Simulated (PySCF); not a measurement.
C₂H₈N₂Si₂, SMILES N[Si@@H]1C=N[C@H]1[SiH3]. Atoms are numbered in the order given.

```xyz
14

N      2.3612    -1.0385     0.6443
Si     0.9842    -0.5758    -0.2619
C      0.8424     1.0175    -1.2731
N     -0.1710     1.4827    -0.6311
C     -0.4212     0.5053     0.4629
Si    -2.2033    -0.1152     0.4879
H      2.7748    -1.9590     0.5793
H      2.9023    -0.4032     1.2165
H      0.5498    -1.8152    -0.9769
H      1.2411     1.5487    -2.1500
H     -0.2061     0.9652     1.4437
H     -2.3414    -1.1378     1.5723
H     -3.1774     0.9894     0.7407
H     -2.5330    -0.7601    -0.8202
```
Charge 0, spin multiplicity 1.

Coordinates come from a PBE0-D3(BJ)/def2-SVP optimisation. The structure was generated by enumeration; whether it is a known compound was not checked. Other conformers were not sampled.

Two levels are set side by side: PBE/pcSseg-1 (PySCF) and B3LYP/pcSseg-1 (PySCF). GIAO shifts against NH3 (¹⁵N), TMS (²⁹Si), TMS (¹H), TMS (¹³C) at the same level; non-relativistic, no solvent, atoms listed together averaged. Differences are taken from unrounded values.

```json
[
 {"quantity": "δ(¹⁵N) of N1 (ppm)", "PBE": "42.4"},
 {"quantity": "δ(²⁹Si) of Si2 (ppm)", "PBE": "-14.5"},
 {"quantity": "δ(¹³C) of C3 (ppm)", "PBE": "199.6"},
 {"quantity": "δ(¹⁵N) of N4 (ppm)", "PBE": "509.3"},
 {"quantity": "δ(¹³C) of C5 (ppm)", "PBE": "65.3"},
 {"quantity": "δ(²⁹Si) of Si6 (ppm)", "PBE": "-72.6"},
 {"quantity": "δ(¹H) of H9 (ppm)", "PBE": "5.76"},
 {"quantity": "δ(¹H) of H10 (ppm)", "PBE": "8.84"},
 {"quantity": "δ(¹H) of H11 (ppm)", "PBE": "4.41"}
]
```

Question: These are the PBE values. What does B3LYP give? (The exact figures need the calculation; the answer reports its results.)

Answer: 
| quantity | B3LYP | PBE minus B3LYP |
|---|---|---|
| δ(¹⁵N) of N1 (ppm) | 37.5 | 4.9 |
| δ(²⁹Si) of Si2 (ppm) | -15.2 | 0.7 |
| δ(¹³C) of C3 (ppm) | 203.5 | -3.9 |
| δ(¹⁵N) of N4 (ppm) | 522.9 | -13.6 |
| δ(¹³C) of C5 (ppm) | 64.9 | 0.4 |
| δ(²⁹Si) of Si6 (ppm) | -69.6 | -3.0 |
| δ(¹H) of H9 (ppm) | 5.41 | 0.35 |
| δ(¹H) of H10 (ppm) | 8.84 | 0.00 |
| δ(¹H) of H11 (ppm) | 4.19 | 0.21 |

Rough cost on one machine, each run with all the roots and properties that it gave: B3LYP against PBE within a factor of 2.
